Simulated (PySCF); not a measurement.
Isomers of C5H11Al, one conformer each; single-point electronic energies without zero-point terms and without any empirical dispersion term.

All values: PBE0/pcSseg-1 (PySCF, non-relativistic), each on one gas-phase PBE0-D3(BJ)/def2-SVP geometry that isn't relaxed in the solvent. The solvent is an IEF-PCM continuum (cavity from Bondi-type radii × 1.2). The model holds no explicit solvent molecules, cavitation or dispersion.

| isomer | relative energy, gas (kcal/mol) | dipole (D) |
| --- | --- | --- |
| `[CH3][Al]1[CH2]CC[CH2]1` | 0.0 | 0.70 |
| `C[C@H]1C[CH2][AlH][CH2]1` | 8.1 | 0.08 |
| `[AlH2][CH]1CCCC1` | 18.9 | 0.90 |
| `C=C[CH2][AlH][CH2]C` | 21.7 | 1.32 |
| `C[CH2][AlH][CH]1CC1` | 27.8 | 0.86 |
| `C=[CH][AlH][CH](C)C` | 28.1 | 0.65 |
| `C[C]1([AlH2])CCC1` | 36.4 | 0.73 |

Problem. How do the relative energies look in methanol (ε = 32.61)?

Solution. 
```csv
isomer,"relative energy, solvent (kcal/mol)",E(solvent) − E(gas) (kcal/mol),dipole in solvent (D)
`[CH3][Al]1[CH2]CC[CH2]1`,0.0,-2.5,0.97
`C[C@H]1C[CH2][AlH][CH2]1`,7.6,-3.0,0.07
`[AlH2][CH]1CCCC1`,17.5,-3.9,1.01
`C=C[CH2][AlH][CH2]C`,21.5,-2.7,1.76
`C[CH2][AlH][CH]1CC1`,27.0,-3.4,1.12
`C=[CH][AlH][CH](C)C`,27.1,-3.5,0.85
`C[C]1([AlH2])CCC1`,35.0,-4.0,0.79
```

The order is unchanged. Conformers: `[CH3:1][Al:2]1[CH2:3][CH2:4][CH2:5][CH2:6]1` with C1–Al2–C3–C4 -166°, Al2–C3–C4–C5 -37°, C3–C4–C5–C6 52°, C4–C5–C6–Al2 -36°; `[CH3:1][C@H:2]1[CH2:3][CH2:4][AlH:5][CH2:6]1` with C1–C2–C3–C4 179°, C2–C3–C4–Al5 -36°, C3–C4–Al5–C6 12°, C4–Al5–C6–C2 14°; `[AlH2:1][CH:2]1[CH2:3][CH2:4][CH2:5][CH2:6]1` with H–Al1–C2–C3 -34° and 147°, Al1–C2–C3–C4 -88°, C2–C3–C4–C5 -43°, C3–C4–C5–C6 34°, C4–C5–C6–C2 -11°; `[CH2:1]=[CH:2][CH2:3][AlH:4][CH2:5][CH3:6]` with C1–C2–C3–Al4 -58°, C2–C3–Al4–C5 -82°, C3–Al4–C5–C6 145°; `[CH3:1][CH2:2][AlH:3][CH:4]1[CH2:5][CH2:6]1` with C1–C2–Al3–C4 -164°, C2–Al3–C4–C5 -142°; `[CH2:1]=[CH:2][AlH:3][CH:4]([CH3:5])[CH3:6]` with C1–C2–Al3–C4 180°, C2–Al3–C4–C5 -172°; `[CH3:1][C:2]1([AlH2:3])[CH2:4][CH2:5][CH2:6]1` with C1–C2–Al3–H -89° and 89°, C1–C2–C4–C5 -139°, C2–C4–C5–C6 20°, C4–C5–C6–C2 -20°, C1–C2–C6–C5 139°. The gains span 1.5 kcal/mol, the gas-phase energies 36.4 kcal/mol.

Cost: 14 timed runs behind this (PBE0/pcSseg-1 NMR shielding; inputs of 17 atoms) needed 30 to 99 s of wall time each (median 58 s), on one thread of Intel Xeon at 2.5 GHz (where recorded). Some hosts were shared with other jobs.
